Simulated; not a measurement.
Reactions of C2H5ClOSi, SMILES `C=C[SiH](O)Cl`.

Gas-phase electronic energies from the program, PBE0-D4/def2-TZVP geometries. CBS: MP2 limit from def2 TZ/QZ plus the TZ coupled-cluster correction, frozen cores. This one scheme is used for every species. Functionals use def2-TZVPP. B3LYP here is the variant with VWN-RPA as its local correlation; programs differ in this. For Br outer-core shells are correlated without core-valence functions, which leaves a few kJ/mol of doubt a bond. Scalar relativity is left out up to krypton. One conformer a species, not always the lowest.

```
                                                             reaction  CCSD(T)/CBS(def2) (eV)
                  `C=C[SiH](O)Cl` + `CBBN` → `C=C[SiH](N)Cl` + `CBBO`                    0.45
                `C=C[SiH](O)Cl` + `F[SiH]` → `C=C[SiH2]O` + `F[Si]Cl`                   -0.48
      `C=C[SiH](O)Cl` + `Cl[SiH2]Br` → `O[SiH](Cl)Br` + `C=C[SiH2]Cl`                       ?
         `C=C[SiH](O)Cl` + `[SiH3]OP` → `C=C[Si](O)(Cl)O[SiH3]` + PH₃                       ?
           `C=C[SiH](O)Cl` + `O[SiH2]O` → `C=C[SiH](O)O[SiH2]O` + HCl                   -0.22
`C=C[SiH](O)Cl` + `CO[Si](O)(F)F` → `O[SiH](Cl)O[Si](O)(F)F` + `C=CC`                   -2.01
                      `C=C[SiH](O)Cl` + `BC` → `CB[SiH](O)Cl` + `C=C`                    0.30
```

Task: Fill in the missing values. (Estimate.)

Result: the program gave: `C=C[SiH](O)Cl` + `Cl[SiH2]Br` → `O[SiH](Cl)Br` + `C=C[SiH2]Cl`: -0.04 eV; `C=C[SiH](O)Cl` + `[SiH3]OP` → `C=C[Si](O)(Cl)O[SiH3]` + PH₃: -1.58 eV.

Largest T1 diagnostic: 0.015, for `F[SiH]`.

Wall times of runs on species here (2 to 15 atoms): PBE0-D4/def2-TZVPP single point (22 runs), 0.2 to 11 s each on 2 to 4 threads, plus one NVIDIA H100 GPU for 2 of the runs; PBE0-D4/def2-TZVP vibrational analysis (19 runs), 1.5 s to 4 min each on 2 to 4 threads, plus one NVIDIA H100 GPU for one of the runs. They ran on various AMD EPYC and Arm Neoverse processors (where recorded). Some hosts and some GPUs were shared, so the times are rough. The program was a development build.
